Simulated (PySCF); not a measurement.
Geometry:
```json
{"atom": "Ru1", "x (Å)": "-0.003", "y (Å)": "-0.004", "z (Å)": "0.003"}
{"atom": "Si2", "x (Å)": "-0.012", "y (Å)": "-0.011", "z (Å)": "2.491"}
{"atom": "H3", "x (Å)": "-1.385", "y (Å)": "-0.218", "z (Å)": "3.056"}
{"atom": "H4", "x (Å)": "0.495", "y (Å)": "1.278", "z (Å)": "3.065"}
{"atom": "H5", "x (Å)": "0.850", "y (Å)": "-1.099", "z (Å)": "3.057"}
{"atom": "Si6", "x (Å)": "0.010", "y (Å)": "0.017", "z (Å)": "-2.484"}
{"atom": "H7", "x (Å)": "-0.317", "y (Å)": "-1.324", "z (Å)": "-3.069"}
{"atom": "H8", "x (Å)": "1.343", "y (Å)": "0.415", "z (Å)": "-3.044"}
{"atom": "H9", "x (Å)": "-0.991", "y (Å)": "0.981", "z (Å)": "-3.044"}
{"atom": "C10", "x (Å)": "1.932", "y (Å)": "-0.021", "z (Å)": "0.018"}
{"atom": "O11", "x (Å)": "3.070", "y (Å)": "-0.031", "z (Å)": "0.021"}
{"atom": "C12", "x (Å)": "-1.937", "y (Å)": "0.012", "z (Å)": "-0.023"}
{"atom": "O13", "x (Å)": "-3.075", "y (Å)": "0.019", "z (Å)": "-0.035"}
{"atom": "C14", "x (Å)": "0.014", "y (Å)": "1.931", "z (Å)": "0.010"}
{"atom": "O15", "x (Å)": "0.025", "y (Å)": "3.069", "z (Å)": "0.018"}
{"atom": "C16", "x (Å)": "-0.019", "y (Å)": "-1.938", "z (Å)": "0.009"}
{"atom": "O17", "x (Å)": "-0.028", "y (Å)": "-3.076", "z (Å)": "0.011"}
```

Geometry: PBE0-D3(BJ)/def2-SVP; GIAO absolute shieldings from PySCF 2.14, gas phase, scalar relativity only through the core potential, averaged over equivalent atoms.

At wB97X-D/pcSseg-1 (def2-TZVP on Ru) (254 basis functions, 91 s wall time on 1 thread of an AMD EPYC 7R43 64-Core, shared host):
```tsv
atoms	σ (ppm)
Si2/Si6	442.3
H3/H4/H5/H7/H8/H9	27.63
C10/C12/C14/C16	-39.9
O11/O13/O15/O17	-106.9
```

Task: What do these become at PBE0/pcSseg-1 (def2-TZVP on Ru)?

Result: 
| atoms | σ at PBE0/pcSseg-1 (def2-TZVP on Ru) | change |
| --- | --- | --- |
| Si2/Si6 | 440.3 | -2.0 |
| H3/H4/H5/H7/H8/H9 | 27.47 | -0.16 |
| C10/C12/C14/C16 | -39.1 | +0.8 |
| O11/O13/O15/O17 | -105.8 | +1.1 |

The largest change is at Si2/Si6 (silicon bonded to Ru, 3 H). Cost: 254 basis functions, 100 s wall time on 1 thread of an AMD EPYC 7R43 64-Core, shared host.

Ru is described by an effective core potential, so it has no shielding of its own here; spin–orbit effects on the atoms bonded to it, which can be large, are absent, and the values of these neighbours are rough.
